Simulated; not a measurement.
CH$_{8}$ClNSi$_{2}$, SMILES `C[Si](N)([SiH3])Cl`. Total charge 0; spin multiplicity 1.

Cartesian coordinates in Å:
```
C -0.5436 -0.9039 -1.5005
Si -0.2883 -0.3022 0.2400
N -1.5290 0.8110 0.6208
Si 1.7738 0.7202 0.6538
Cl -0.3059 -2.0042 1.4567
H -1.5237 -1.3788 -1.5979
H -0.4874 -0.0715 -2.2057
H 0.2135 -1.6433 -1.7676
H -1.5063 1.3141 1.4937
H -2.4798 0.6165 0.3460
H 2.8768 -0.2700 0.5356
H 2.0208 1.8299 -0.3080
H 1.7791 1.2822 2.0329
```

Problem. What are the harmonic wavenumbers in cm⁻¹ at PBE0-D4/def2-TZVP (finite differences of forces, unscaled)? (An estimate is asked.)

Solution. The program gave: 89, 112, 132, 158, 195, 218, 230, 289, 411, 443, 498, 501, 531, 711, 753, 795, 857, 878, 911, 934, 939, 1276, 1443, 1447, 1585, 2209, 2218, 2228, 3051, 3135, 3148, 3590, 3684.

Problem. Is this a minimum?

Solution. Yes, all 33 modes are real.

Problem. Give the ideal-gas thermochemistry at 298.15 K and 1 bar (rigid rotor, harmonic oscillator; point group C1, symmetry number 1).

Solution. Zero-point energy 236.9 kJ/mol; H(298) − E = 264.2 kJ/mol; entropy 392.8 J/(mol·K), of which translation 169.1, rotation 118.7, vibration 104.9; G(298) − E = 147.1 kJ/mol. Modes under 100 cm⁻¹ are hindered rotations or soft bends, so the harmonic entropy is rough.

Wall-clock times of runs on this molecule (13 atoms): PBE0-D4/def2-TZVP relaxation, 36 s; PBE0-D4/def2-TZVP vibrational analysis, 2.7 min. They ran on 4 threads of Intel Xeon Platinum 8488C. The hosts were shared, and the program was a development build.
